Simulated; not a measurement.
Results of a calculation; reference values are marked as such.
Coulomb parameter of the 6d shell of neutral meitnerium in the model configuration [Rn] 5f14 6d8 7s1, as a second difference U = [E(n + 0.25) + E(n - 0.25) - 2 E(n)] / (0.25)^2 with all orbitals relaxed. "Bare": the charge of the atom changes with n. "Screened": the 7s shell takes up the change at fixed total charge, which measures U(6d,6d) + U(7s,7s) - 2 U(6d,7s). Level of theory: scalar-relativistic Kohn-Sham, r2SCAN, spin-unpolarised, spherical densities, finite nucleus; meta-GGA in the generalised Kohn-Sham scheme; Fermi nuclear charge, rms radius 6.02 fm (estimated from 0.836 A^(1/3) + 0.57 fm) (a radial shooting solver on a logarithmic mesh with Libxc functionals).

case,configuration,E - E(n) (eV)
start,[Rn] 5f14 6d8 7s1,0.000
bare +0.25,[Rn] 5f14 6d8.25 7s1,-1.030
bare -0.25,[Rn] 5f14 6d7.75 7s1,1.549
screened +0.25,[Rn] 5f14 6d8.25 7s0.75,0.646
screened -0.25,[Rn] 5f14 6d7.75 7s1.25,-0.632

U(bare) = 8.307 eV, U(screened by 7s) = 0.237 eV, against the Slater integral F0(6d,6d) = 12.270 eV with frozen orbitals. The step up makes a negative ion, whose loosely bound charge lowers the bare value.

Run times: 5 timed runs behind this needed 0.18 s of wall time each, on one thread (processor not recorded).
